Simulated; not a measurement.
Values are calculated unless marked as measured or tabulated.
All-electron atom: Hs11+ in [Xe] 4f14 5d10 5f14 6s1 6p4 (not the ground configuration). Code: a radial shooting solver on a logarithmic mesh with Libxc functionals. Model: scalar-relativistic Kohn-Sham, r2SCAN, spin-polarised, spherical densities, finite nucleus; open shells are filled with parallel spins first (spin-orbit coupling, left out, can overturn this in heavy ions); meta-GGA in the generalised Kohn-Sham scheme; Fermi nuclear charge, rms radius 5.97 fm (estimated from 0.836 A^(1/3) + 0.57 fm).

Radial electron density D(r) = 4 pi r^2 rho(r):

r (bohr)   D(r) (e/bohr)  spin D(r)
0.0007122          37.84     0.0128
0.0009499          51.62     0.0171
0.001257           68.47     0.0221
0.001676           89.26     0.0278
0.002236           112.6     0.0333
0.002958           135.5     0.0373
0.003946           155.3     0.0386
0.005221           166.1     0.0365
0.006963           164.7     0.0332
0.009213           153.1     0.0370
0.01229            141.9     0.0622
0.01626            148.9      0.116
0.02169            182.1      0.177
0.02892            218.3      0.170
0.03827            216.9     0.0584
0.05104            183.6   -0.00241
0.06753            184.3      0.195
0.09007            219.9      0.320
0.1192             195.6    0.00851
0.159              148.4      0.177
0.2103             167.9      0.551
0.2805             140.8     0.0304
0.3741             73.52      0.863
0.495              67.48      0.752
0.6603             58.17     0.0769
0.8736             32.03       3.02
1.165              13.61       3.82
1.542              3.709       1.42
2.056             0.3775      0.153
2.721            0.01115    0.00436

D(r) has 5 maxima, at r = 0.00584, 0.0331, 0.0953, 0.226, 0.532 bohr, and minima at 0.0131, 0.0585, 0.164, 0.436 bohr, inside which lie 1.79, 10.55, 30.38, 62.72 electrons.

Run time: the run behind this took 0.41 s of wall time on one thread (processor not recorded).
